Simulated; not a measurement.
Problem. These are the eigenvalues of the occupied orbitals of an atom or ion with whole-number occupations (hartree). All-electron calculation, scalar-relativistic Kohn-Sham, TASK exchange with Perdew-Wang LDA correlation, spin-polarised, spherical densities, finite nucleus; meta-GGA in the generalised Kohn-Sham scheme; Fermi nuclear charge, rms radius of each element as measured or else 0.836 A^(1/3) + 0.57 fm. Program: a radial shooting solver on a logarithmic mesh with Libxc functionals.

orbital  eigenvalue
1s down   -4495.801
1s up     -4495.801
2s down   -849.6450
2s up     -849.6449
2p up     -701.0734
2p down   -701.0733
3s up     -216.9768
3s down   -216.9456
3p up     -175.8373
3p down   -175.8043
3d up     -141.0865
3d down   -141.0606
4s up     -56.61640
4s down   -56.59748
4p up     -43.12859
4p down   -43.11352
4d up     -29.87311
4d down   -29.85573
4f up     -15.95408
4f down   -15.92302
5s up     -13.13697
5s down   -13.04815
5p up      -8.91298
5p down    -8.78671
5d up      -4.53051
5d down    -4.35997
6s up      -2.44516
6s down    -2.26894
6p up      -1.40961
6p down    -1.27179
5f up      -0.58850

Which element is it, and in what charge state? The configuration may be excited. Open shells, if any, are filled with parallel spins first.

Solution. Z = 94, plutonium, charge +2: Pu2+ in [Rn] 5f6. The list shows which subshells hold electrons but not how many an open one holds; the 1s level, -4495.8 hartree, gives Z - s = 94.8 by -(Z - s)^2/2, which with screening and relativity narrows Z to a few neighbours, and the depths of the outer levels then fix element, charge and occupations together.

Cost: the calculation behind this took 0.43 s (wall time) on one thread (processor not recorded).
